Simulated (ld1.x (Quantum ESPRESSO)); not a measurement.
# Varying the TM potential for polonium (Po)

Base potential:

| Property | Result |
| --- | --- |
| Element | Po |
| Generator | ld1.x (Quantum ESPRESSO) 7.5 |
| Type | norm-conserving Troullier–Martins (Kleinman–Bylander form) |
| Functional | PBE |
| Relativity | scalar-relativistic |
| Frozen core | [Xe] 4f14 |
| Valence charge | 16 |
| Reference configuration | 5d10 6s2 6p2 (charge +2) |
| Partial waves | 6s (bound): rc 1.65 bohr; 5d (bound): rc 1.50 bohr; 6p (bound): rc 1.65 bohr |
| Local potential | the p channel |
| Core correction | none |

All-electron outer shells of the reference configuration (PBE, scalar-relativistic, ld1.x):

```tsv
shell	level (eV)	outermost node (bohr)	outermost maximum (bohr)
5p	-124.54	0.47	0.83
5d	-51.47	0.50	0.99
6s	-33.97	0.95	1.77
6p	-21.16	1.10	2.16
```

Cutoffs, loose and tight: the cutoffs (Ry, on a coarse ladder) from which the occupation-weighted sum of valence levels, in a spherical-Bessel basis at the reference potential, stays within 10 and 1 mRy of its value at 400 Ry. They do not see the model core or the augmentation charge, which bear on the density cutoff. Test errors are all-electron minus pseudo excitation energies from the reference, over the configurations 5d10 6s2 6p4; 5d10 6s2 6p3; 5d10 6s2 6p1; 5d10 6s2 6p3.5; 5d9 6s2 6p4; 5d10 6s0 6p6; 5d10 6s1 6p5. A dash means not determined; rows that change the core or the reference have their own tests. The largest error is taken over the tests solved by every variant that gives reliable tests at all: 5d10 6s0 6p6; 5d10 6s1 6p5; 5d10 6s2 6p1; 5d10 6s2 6p3; 5d10 6s2 6p3.5; 5d10 6s2 6p4.

A true bound ghost makes a file unfit for plane-wave use even where its test errors are small: the radial tests pick states by their node count and pass the ghost by. Where a test does run into it, the solver fails or the error is huge.

Cutoffs are not given where the Bessel-basis levels miss the radial ones by over 6 mRy, ghosts where they miss by over 20 mRy; a channel whose overlap is not positive is not tested.

```csv
change,outcome,"cutoff, loose","cutoff, tight",bound ghosts,largest test error (meV)
base,generated,80 Ry,140 Ry,s,+50
wave 6p (bound): rc 1.65 bohr becomes 6p (bound): rc 1.10 bohr,failed: invmat: error in DGETRF,–,–,–,–
wave 6p (bound): rc 1.65 bohr becomes 6p (bound): rc 1.40 bohr,"generated, misses its reference levels by 0.77 eV",–,–,p (extra level of the local part),+279
wave 6p (bound): rc 1.65 bohr becomes 6p (bound): rc 1.62 bohr,generated,80 Ry,140 Ry,s,+50
wave 6p (bound): rc 1.65 bohr becomes 6p (bound): rc 1.78 bohr,generated,60 Ry,110 Ry,s,+33
wave 6p (bound): rc 1.65 bohr becomes 6p (bound): rc 2.08 bohr,generated,60 Ry,100 Ry,none,-30
wave 6p (bound): rc 1.65 bohr becomes 6p (bound): rc 2.32 bohr,generated,60 Ry,100 Ry,none,-33
wave 6p (bound): rc 1.65 bohr becomes 6p (bound): rc 2.46 bohr,generated,60 Ry,100 Ry,none,-28
```

**Question.** What comes out with this change to the base: wave 6p (bound): rc 1.65 bohr becomes 6p (bound): rc 1.94 bohr?

**Answer.** outcome: generated; cutoff, loose: 60 Ry; cutoff, tight: 100 Ry; bound ghosts: none; largest test error (meV): +29.

**Question.** What comes out with this change to the base: wave 6p (bound): rc 1.65 bohr becomes 6p (bound): rc 1.28 bohr?

**Answer.** outcome: generated, misses its reference levels by 25.95 eV; bound ghosts: not determined; largest test error (meV): 7 of 7 tests not solved or not reliable.

Reading the sweep of the p radius (base included, trends over the rows without a ghost): The loose cutoff stays near 60 Ry. The median size of the test errors (rows with all tests solved) stays near 18.0 meV. Bound ghosts are found at 1.4, 1.62, 1.65, 1.78 bohr. The generation fails at 1.1 bohr.

Timing: 10 timed runs behind this (1 unconverged or failed) lasted 0.16 to 11 s of wall time each (median 1.9 s), on one thread (processor not recorded).
